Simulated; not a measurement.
Reaction (formal exchange of groups at a Zn–C bond): `[CH3][Zn][Br]` + `CSC(O)=S` → `C[S][Zn][Br]` + `CC(O)=S`

Computed with an electronic-structure code on PBE0-D4/def2-TZVP structures; ΔE is electronic, products minus reactants. CCSD(T)/CBS adds triple-zeta CCSD(T) − MP2 to the extrapolated MP2 energy (def2 sets, frozen cores). For Br outer-core shells are correlated without core-valence functions, which leaves a few kJ/mol of doubt a bond. Scalar relativity is left out up to krypton. One conformer a species, not always the lowest.

```csv
species,CCSD(T)/CBS(def2) energy (Eh)
`[CH3][Zn][Br]`,-4391.61974
`CSC(O)=S`,-949.22245
`C[S][Zn][Br]`,-4789.42259
`CC(O)=S`,-551.45551
```

(1) Work out ΔE.

Largest T1 diagnostic among the species: 0.017.

## Answers

(1) ΔE = (-4789.42259) + (-551.45551) − (-4391.61974) − (-949.22245) = -0.03591 Eh = -94.3 kJ/mol.

From PBE to PBE0 (25 % exact exchange), in def2-TZVPP and without D4, ΔE moves by −12.3 kJ/mol. The D4 term adds +4.2 kJ/mol with B3LYP and +2.1 kJ/mol with PBE0; it sums over pairs of atoms, weighted by their polarisabilities, and B3LYP, whose exchange is more repulsive, gets the larger term.

B3LYP here is the variant with VWN-RPA as its local correlation; programs differ in this.

Wall times of runs on species here (6 to 9 atoms): PBE0-D4/def2-TZVPP single point (4 runs), 1.4 to 2.6 s each; PBE0-D4/def2-TZVP vibrational analysis (3 runs), 59 to 98 s each. They ran on 2 to 4 threads of various AMD EPYC, Arm Neoverse and Intel Xeon processors. The hosts were shared, so the times are rough. The program was a development build.
